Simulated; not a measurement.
Reactions of `C[SiH2]CC=S`.

Gas-phase electronic energies from the program, PBE0-D4/def2-TZVP geometries. CBS: MP2 limit from def2 TZ/QZ plus the TZ coupled-cluster correction, frozen cores. This one scheme is used for every species. Elements past krypton have def2 core potentials. For Br, Ge, In outer-core shells are correlated without core-valence functions, which leaves a few kJ/mol of doubt a bond. Scalar relativity is left out up to krypton. One conformer a species, not always the lowest. Close contacts that the SMILES don't draw, and that count in the energies: S···B 2.18 Å in `[SiH3][SiH2]BC=S`.

Task: Order these by ΔE at CCSD(T)/CBS, lowest first. (Best estimate.)
A. `C[SiH2]CC=S` + `OCO` → `C[SiH2]OCO` + `CC=S`
B. `C[SiH2]CC=S` + `C[S][Ge][OH]` → `C[O][Ge][S]C` + `[SiH3]CC=S`
C. `C[SiH2]CC=S` + HBr → `C[SiH2]Br` + `CC=S`
D. `C[SiH2]CC=S` + `SS` → `C[SiH2]CSS` + `C=S`
E. `C[SiH2]CC=S` + `NCF` → `C[SiH2]NCF` + `CC=S`
F. `C[SiH2]CC=S` + `CS[SiH3]` → `[SiH3]SCC=S` + `C[SiH2]C`
G. `C[SiH2]CC=S` + `B[SiH2][SiH3]` → `[SiH3][SiH2]BC=S` + `C[SiH2]C`
H. `C[SiH2]CC=S` + `[NH2][In]([Cl])[Cl]` → `C[NH][In]([Cl])[Cl]` + `[SiH3]CC=S`

Result: C (-1.01 eV), A (-0.89 eV), G (-0.61 eV), E (-0.43 eV), F (-0.03 eV), D (+0.28 eV), H (+0.90 eV), B (+1.06 eV).

Largest T1 diagnostic: 0.020, for `[SiH3][SiH2]BC=S`.

Wall-clock times of runs on species here: PBE0-D4/def2-TZVP vibrational analysis (15 runs), 3.5 s to 4 min each. They ran on 2 to 4 threads of various AMD EPYC, Arm Neoverse and Intel Xeon processors (where recorded). Some shared hosts; development build.
